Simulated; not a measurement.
A geometry optimisation was started from the structure below. F3H5Si3 (intended: SMILES F[SiH2][Si](F)(F)[SiH3]), positions of F4 and Si6 exchanged.

```xyz
11

F     -1.7684    -1.7049    -0.9398
Si    -1.8159    -0.3654     0.0832
Si    -0.0054     0.8939    -0.2614
F      1.8195    -0.3194     0.1635
F      0.0235     1.4129    -1.8654
Si    -0.0450     2.2313     0.7645
H     -1.8339    -0.8172     1.4823
H     -3.0233     0.4256    -0.1967
H      1.8450    -1.4867    -0.7301
H      3.0176     0.5025    -0.0620
H      1.7864    -0.7725     1.5619
```
Charge 0, spin multiplicity 1.

Method: PBE0/def2-TZVP, restricted.

After 75 energy evaluations the energy has fallen by 1442.7 kJ/mol and it ends as a complex of F2H2Si3 + FH + H2 (closest contact F1···H9 1.8 Å). Against the start: Newly counted as bonds: Si2–Si6 (3.22 → 2.34 Å), Si3–H8 (3.05 → 1.72 Å), F4–H9 (1.47 → 0.93 Å), H10–H11 (2.40 → 0.75 Å). The end point (C1): very flat minimum (lowest mode 13 cm⁻¹; its symmetry is not resolved).

Final geometry:
```xyz
11

F     -0.0820    -1.2249    -0.6257
Si    -0.6964     0.0888     0.1026
Si    -1.2723     1.9924    -1.0821
F      2.5718    -1.7696    -0.4738
F     -2.3903     2.4613    -2.1110
Si     0.5398     2.0812     0.0788
H     -1.4637    -0.5176     1.2153
H     -1.9953     0.4525    -0.8519
H      1.6708    -1.6968    -0.6823
H      1.7824    -1.0583     1.9422
H      1.3353    -0.8091     2.4880
```

Another start of this set ends 439.8 kJ/mol lower at this level (the intended structure, SMILES F[SiH2][Si](F)(F)[SiH3]; C1). Distances between the pieces and their soft modes are only loosely converged. Bonds are judged by distance (1.2 times the sum of covalent radii, 1.32 for bridging hydrogen, 1.5 where pieces are held stiffly; atoms across a flat four-ring of two O, N, S or halogen bridges, and doubly bridged s-block atoms, are not joined).
